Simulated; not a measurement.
A geometry optimisation was started from the structure below. C2H8GaN (intended: SMILES C[N](C)[GaH2]), torsions set: H5-C1-N2-Ga4 = -120 deg, Ga4-N2-C3-H8 = 60 deg, C1-N2-Ga4-H11 = -120 deg.

```xyz
12

C     -0.8409     0.7996    -0.6779
N     -0.4645    -0.5137    -0.1663
C      0.8525    -0.8153    -0.7327
Ga    -0.3268    -0.4151     1.7890
H     -1.7884     0.7625    -1.2225
H     -0.9525     1.5035     0.1812
H     -0.0511     1.1629    -1.3838
H      1.2417    -1.7636    -0.3695
H      1.5254     0.0423    -0.5115
H      0.6791    -0.8832    -1.8398
H      1.0993    -0.7669     2.4373
H     -0.9736     0.8869     2.4964
```
Charge 0, spin multiplicity 1.

The numbers are results of PBE0/def2-TZVP, restricted, not measurements.

After 12 energy evaluations the energy has fallen by 30.6 kcal/mol and the intended bonds are there. The end point (C2v): minimum. The set torsions now read -120, 0, -180°.

Final geometry:
```xyz
12

C     -0.7797     0.9497    -0.6742
N     -0.0045    -0.0079     0.0719
C      0.8693    -0.7918    -0.7627
Ga    -0.1172    -0.2065     1.8790
H     -1.4155     0.4580    -1.4252
H     -1.4285     1.5244    -0.0103
H     -0.1350     1.6593    -1.2136
H      1.4396    -1.5051    -0.1644
H      1.5857    -0.1579    -1.3058
H      0.3054    -1.3593    -1.5177
H      0.8037    -1.2990     2.5097
H     -1.1232     0.7359     2.6132
```

Bonds are judged by distance (1.2 times the sum of covalent radii, 1.32 for bridging hydrogen, 1.5 where pieces are held stiffly; atoms across a flat four-ring of two O, N, S or halogen bridges, and doubly bridged s-block atoms, are not joined).
